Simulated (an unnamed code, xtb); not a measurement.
**Two structures of CH3AlF2Se**

Structure I: a singlet given by its coordinates. Structure II: `C[Se][Al]([F])[F]`, a singlet. Both are isolated molecules in the gas phase, relaxed with PBE0-D4/def2-SVP; the shapes shown needn't be the lowest conformers.

I (Å):

```xyz
8

C    -1.5801    0.8891   -0.1532
Al   -1.1256    0.4752   -1.9762
F    -1.1612    1.6406   -3.1575
F    -0.8328   -1.0932   -2.4396
Se    0.4131    1.0341    0.1232
H    -1.9974    0.1854    0.5765
H    -1.9552    1.9035    0.0426
H     0.6334   -0.4199    0.2069
```

Close contacts (Å): C1–Al2 1.92, C1–Se5 2.02, Al2–F3 1.66, Al2–F4 1.66, Al2–Se5 2.66, C1–H6 1.10, C1–H7 1.10, Se5–H8 1.47.

II (Å):

```json
{"atom": "C", "x (Å)": "-0.6041", "y (Å)": "-0.2361", "z (Å)": "1.2572"}
{"atom": "Al", "x (Å)": "0.8094", "y (Å)": "0.1645", "z (Å)": "-1.5452"}
{"atom": "F", "x (Å)": "1.7168", "y (Å)": "-0.1409", "z (Å)": "-2.8932"}
{"atom": "F", "x (Å)": "0.0591", "y (Å)": "1.6383", "z (Å)": "-1.4099"}
{"atom": "Se", "x (Å)": "0.5544", "y (Å)": "-1.3572", "z (Å)": "0.1232"}
{"atom": "H", "x (Å)": "-1.5553", "y (Å)": "-0.7639", "z (Å)": "1.3965"}
{"atom": "H", "x (Å)": "-0.7840", "y (Å)": "0.7399", "z (Å)": "0.7916"}
{"atom": "H", "x (Å)": "-0.1042", "y (Å)": "-0.1016", "z (Å)": "2.2240"}
```

Question: Estimate E(II) − E(I) at the level CCSD(T)/def2-SVP + ΔMP2/def2-TZVPP.

Answer: Calculated at CCSD(T)/def2-SVP + ΔMP2/def2-TZVPP: E(II) − E(I) = −92.5 kJ/mol, so structure II lies lower.

The same difference at several levels:

```csv
level,geometry,E(II) − E(I) (kJ/mol),departure from the last row (kJ/mol),"job, with rough time for the two"
PBE0-D4/def2-SVP,PBE0-D4/def2-SVP,−90.9,+1.6,"optimisation, 1.9 min"
HF/def2-SVP,PBE0-D4/def2-SVP,−106.1,−13.5,part of the CCSD(T) run
MP2/def2-SVP,PBE0-D4/def2-SVP,−96.3,−3.8,part of the CCSD(T) run
CCSD(T)/def2-SVP,PBE0-D4/def2-SVP,−92.6,−0.1,single point
CCSD(T)/def2-SVP + ΔMP2/def2-TZVPP,PBE0-D4/def2-SVP,−92.5,,"single point, 35 s"
```

None of the levels shown reverses the order. The largest departure from CCSD(T)/def2-SVP + ΔMP2/def2-TZVPP is that of HF/def2-SVP, 13.5 kJ/mol. Levels run at GFN2-xTB geometries aren't shown. The last row adds to CCSD(T) the change of the MP2 difference between the two basis sets, here +0.1 kJ/mol.

With harmonic frequencies from PBE0-D4/def2-SVP (ideal gas, rigid rotor, one conformer each, 298.15 K, 1 atm): the zero-point term adds +9.5 kJ/mol; ΔH is −82.2 and ΔG −85.7 kJ/mol.

The correlated steps freeze 17 core orbitals; the filled d shell of Se is correlated, in a basis made for valence electrons. Mirror images aren't counted in ΔG. Programs: unnamed code; the last row on 2 threads of Arm Neoverse V2 on a shared host.

Timing: 14 timed runs behind this (inputs of 8 atoms), on 2 threads of Arm Neoverse V2. The machines were shared, and the unnamed code was a development build.
